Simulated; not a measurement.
Question: These are the eigenvalues of the occupied orbitals of an atom or ion with whole-number occupations (eV). All-electron calculation, Dirac Kohn-Sham, BP86, spin-unpolarised, spherical densities, finite nucleus; Fermi nuclear charge, rms radius of each element as measured or else 0.836 A^(1/3) + 0.57 fm. Program: a radial shooting solver on a logarithmic mesh with Libxc functionals.

1s1/2: -221578.3
2s1/2: -46283.07
2p1/2: -45403.19
2p3/2: -30624.47
3s1/2: -12573.82
3p1/2: -12081.32
3p3/2: -8474.342
3d3/2: -7641.462
3d5/2: -7071.708
4s1/2: -3705.959
4p1/2: -3450.227
4p3/2: -2404.157
4d3/2: -1993.803
4d5/2: -1835.965
4f5/2: -1300.049
4f7/2: -1252.817
5s1/2: -1028.763
5p1/2: -908.9093
5p3/2: -597.5699
5d3/2: -419.7702
5d5/2: -377.6479
6s1/2: -225.3378
6p1/2: -178.1585
5f5/2: -164.2548
5f7/2: -154.4617
6p3/2: -103.7070
6d3/2: -46.2173
6d5/2: -39.2316
7s1/2: -33.7445
7p1/2: -21.1497
7p3/2: -11.1682
6f5/2: -0.4871
6f7/2: -0.4869

Which element is it, and in what charge state? The configuration may be excited. Open shells, if any, are shared by 2j + 1.

Answer: Z = 118, oganesson, charge 0: Og in [Rn] 5f14 6d10 7s2 7p5 6f1. The list shows which subshells hold electrons but not how many an open one holds; the 1s level, -8142.9 hartree, gives Z - s = 127.6 by -(Z - s)^2/2, which with screening and relativity narrows Z to a few neighbours, and the depths of the outer levels then fix element, charge and occupations together.

Cost: the run behind this took 0.52 s of wall time on one thread of Arm Neoverse V2. The host was shared, so the time is rough.
